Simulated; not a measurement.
The numbers below are computed, except where a source is named.
Hs3.1+, configuration [Hg] 5f14 6p5.9 6d4 7s1 (fractional occupations, a model configuration). Code: a radial shooting solver on a logarithmic mesh with Libxc functionals. Model: scalar-relativistic Kohn-Sham, PBE, spin-unpolarised, spherical densities, point nucleus.

Unscreened Slater integrals over Kohn-Sham orbitals (hartree).

\begin{tabular}{lr}
integral & value \\ \hline
F0(7s,7s) & 0.38181 \\
F0(7s,6d) & 0.42354 \\
G2(7s,6d) & 0.15268 \\
F0(7s,5f) & 0.48246 \\
G3(7s,5f) & 0.024842 \\
F0(7s,6p) & 0.45647 \\
G1(7s,6p) & 0.057538 \\
F0(6d,6d) & 0.50255 \\
F2(6d,6d) & 0.27081 \\
F4(6d,6d) & 0.18228 \\
F0(6d,5f) & 0.62342 \\
F2(6d,5f) & 0.18990 \\
F4(6d,5f) & 0.095666 \\
G1(6d,5f) & 0.071190 \\
G3(6d,5f) & 0.062050 \\
G5(6d,5f) & 0.049477 \\
F0(6d,6p) & 0.57390 \\
F2(6d,6p) & 0.28331 \\
G1(6d,6p) & 0.31691 \\
G3(6d,6p) & 0.20017 \\
F0(5f,5f) & 1.1315 \\
F2(5f,5f) & 0.57387 \\
F4(5f,5f) & 0.38089 \\
F6(5f,5f) & 0.28229 \\
F0(5f,6p) & 0.82138 \\
F2(5f,6p) & 0.33762 \\
G2(5f,6p) & 0.17475 \\
G4(5f,6p) & 0.13682 \\
F0(6p,6p) & 0.70427 \\
F2(6p,6p) & 0.38691 \\
\end{tabular}

Derived for the open shells (J is the average intra-shell exchange parameter used in DFT+U). 6p: J = F2/5 = 0.07738 hartree. 6d: Racah B = F2/49 - 5 F4/441 = 0.003460 hartree, C = 35 F4/441 = 0.01447 hartree, C/B = 4.18, F4/F2 = 0.673, J = (F2 + F4)/14 = 0.03236 hartree.

Cost: the calculation behind this took 0.29 s (wall time) on one thread (processor not recorded).
